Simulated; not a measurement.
Species: Ga₂, charge 0, triplet. Ga2 (SMILES [Ga][Ga], triplet).
B3LYP-D3(BJ)/def2-TZVP minimum from the program:
```
Ga
Ga 1 2.7391
```
Charge 0, spin multiplicity 3.

Quantity: atomisation energy (electronic, to ground-state atoms), in kcal/mol. Open shells are spin-unrestricted; no spin-orbit coupling. Correlated methods leave the cores frozen (noble-gas shells, and filled d and f shells in the p block). No relativity. CBS(X,Y): correlation extrapolated as X^-3, Hartree-Fock from the larger set (Q,5: extrapolated as (X+1)exp(-9√X)). A bracket is a step between two methods taken in the basis named. Double hybrids freeze cores in their MP2 part. Where a partner has so few electrons that a lower coupled-cluster level is exact, that level stands in. The UHF reference of Ga2 ([Ga][Ga], triplet) is spin-contaminated (<S^2> up to 0.03 over the pure value in the sets run).

CCSD(T)/CBS(cc-pVQZ,cc-pV5Z) + [CCSDT(Q) - CCSD(T)]/cc-pV5Z + [CCSDTQ - CCSDT(Q)]/cc-pVTZ gives 31.0 kcal/mol.

**Question.** How far off this value is PBE/def2-TZVPD, in which direction, and which of these levels come nearer: B3LYP/def2-TZVPD, wB97M-V/def2-TZVPD, B2PLYP/def2-TZVPD, CCSD(T)/CBS(cc-pVQZ,cc-pV5Z)?

**Answer.** PBE gives 36.9 kcal/mol, 5.9 kcal/mol above it. Differences of the others: B3LYP/def2-TZVPD 0.1; wB97M-V/def2-TZVPD -2.1; B2PLYP/def2-TZVPD -1.2; CCSD(T)/CBS(cc-pVQZ,cc-pV5Z) -0.6 kcal/mol. Nearer than PBE: B3LYP/def2-TZVPD, wB97M-V/def2-TZVPD, B2PLYP/def2-TZVPD, CCSD(T)/CBS(cc-pVQZ,cc-pV5Z).
